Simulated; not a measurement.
Results of a calculation; reference values are marked as such.
Ionisation ladder of actinium, from Ac XLI to Ac LI. Each ion is in the ground configuration listed by NIST, and IE = E(next ion) - E(this ion). Code: a radial shooting solver on a logarithmic mesh with Libxc functionals. Model: Dirac Kohn-Sham, PBE, spin-unpolarised, spherical densities, point nucleus; open shells fill j = l - 1/2 first.

| species | configuration | E (hartree) | IE, Delta-SCF (eV) | <r> HOMO (bohr) | IE, NIST (eV) | kind | error (eV) |
|---|---|---|---|---|---|---|---|
| Ac XLI | [Kr] 4d10 4f3 | -24841.9248 | 1811.8 | 0.318 | 1820 | theory | -8.2 |
| Ac XLII | [Kr] 4d10 4f2 | -24775.3407 | 1883.4 | 0.315 | 1900 | theory | -16.6 |
| Ac XLIII | [Kr] 4d10 4f1 | -24706.1276 | 1955.9 | 0.312 | 1970 | theory | -14.1 |
| Ac XLIV | [Kr] 4d10 | -24634.2483 | 2299.1 | 0.338 | 2298 | theory | +1.1 |
| Ac XLV | [Kr] 4d9 | -24549.7585 | 2366.9 | 0.336 | 2362 | theory | +4.9 |
| Ac XLVI | [Kr] 4d8 | -24462.7780 | 2435.2 | 0.334 | 2430 | theory | +5.2 |
| Ac XLVII | [Kr] 4d7 | -24373.2858 | 2504.1 | 0.332 | 2503 | theory | +1.1 |
| Ac XLVIII | [Kr] 4d6 | -24281.2609 | 2573.6 | 0.330 | 2572 | theory | +1.6 |
| Ac XLIX | [Kr] 4d5 | -24186.6830 | 2643.6 | 0.328 | 2639 | theory | +4.6 |
| Ac L | [Kr] 4d4 | -24089.5317 | 2765.6 | 0.319 | 2762 | theory | +3.6 |
| Ac LI | [Kr] 4d3 | -23987.8966 | 2838.2 | 0.317 | 2833 | theory | +5.2 |

Reference values: NIST Atomic Spectra Database (exp. = measured, semi-emp. = semi-empirical, theory = theoretical value adopted there). The ionisation energy per charge of the ion left behind rises most, in proportion, at Ac XLIV ([Kr] 4d10), from 45.487 to 52.252 eV. Spin polarisation and multiplet splitting are left out, so open shells lie too high by an amount that depends on their filling.

Beside tabulated values, note that spin-unpolarised runs miss the spin-polarisation part of the exchange energy of open shells.

Run times: 12 timed runs behind this took 0.13 to 3.9 s of wall time each (median 0.17 s), on one thread (processor not recorded).
